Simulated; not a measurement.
Values are calculated unless marked as measured or tabulated.
Pa, configuration [Rn] 5f2 6d1 7s2. Code: a radial shooting solver on a logarithmic mesh with Libxc functionals. Model: Dirac Kohn-Sham, Slater X-alpha with alpha = 1.034, spin-unpolarised, spherical densities, point nucleus; open shells are shared between the two j in proportion to 2j + 1.

Spin-orbit splittings of the eigenvalues, e(l+1/2) - e(l-1/2), with zeta = 2 splitting/(2l+1) and mean radii in bohr:

shell,occ.,splitting (eV),zeta (eV),<r> j=l-1/2,<r> j=l+1/2
2p,6,3667,2445,0.04641,0.05650
3p,6,845.6,563.8,0.1399,0.1580
3d,10,173.4,69.36,0.1362,0.1416
4p,6,220.7,147.2,0.3217,0.3576
4d,10,41.05,16.42,0.3541,0.3649
4f,14,10.75,3.072,0.3539,0.3593
5p,6,52.22,34.81,0.7018,0.7797
5d,10,7.839,3.136,0.8728,0.9003
5f,2,0.8762,0.2503,1.403,1.441
6p,6,8.890,5.927,1.646,1.872
6d,1,0.6129,0.2452,2.855,3.009

The calculation behind this took 0.28 s of wall time on one thread (processor not recorded).
